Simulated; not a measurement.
Reaction (ligand exchange at a Ge–C bond): `O=C[CH](Cl)[GeH3]` + `[GeH3][SeH]` → `[GeH3][Se][GeH3]` + `O=CCCl`

Calculated with an electronic-structure code (gas phase, PBE0-D4/def2-TZVP geometries, no zero-point term in ΔE). CCSD(T)/CBS adds triple-zeta CCSD(T) − MP2 to the extrapolated MP2 energy (def2 sets, frozen cores). DFT in def2-TZVPP. For Ge, Se outer-core shells are correlated without core-valence functions, which leaves a few kJ/mol of doubt a bond. Scalar relativity is left out up to krypton. One conformer a species, not always the lowest.

```
      level  ΔE (kJ/mol)
LDA (SPW92)        -65.5
     B2PLYP        -78.8
```

What does CCSD(T)/CBS give? (Best estimate.)

The calculation gave: -77.1 kJ/mol. The listed levels differ from it by 11.6, -1.7 kJ/mol.

Largest T1 diagnostic among the species: 0.013.

In def2-TZVPP, CCSD(T) changes the Hartree–Fock value by +18.6 kJ/mol (the triples alone add +2.1 kJ/mol) and MP2 changes it by +18.4 kJ/mol. At CCSD(T), def2-SVP lies +3.8 kJ/mol from the extrapolated value and def2-TZVPP +1.6 kJ/mol. From PBE to PBE0 (25 % exact exchange), in def2-TZVPP and without D4, ΔE moves by −4.9 kJ/mol.

CCSD(T)/CBS has its own doubt, a few kJ/mol and more with outer-core shells, so smaller differences from it don't rank the levels.

Wall-clock times of runs on species here (6 to 10 atoms): PBE0-D4/def2-TZVPP single point (4 runs), 1.9 to 4.4 s each; CCSD(T)/def2-TZVPP single point (4 runs), 31 s to 4.8 min each. They ran on 2 to 4 threads of Arm Neoverse N1 or Arm Neoverse V2. The hosts were shared with other jobs. The program was a development build.
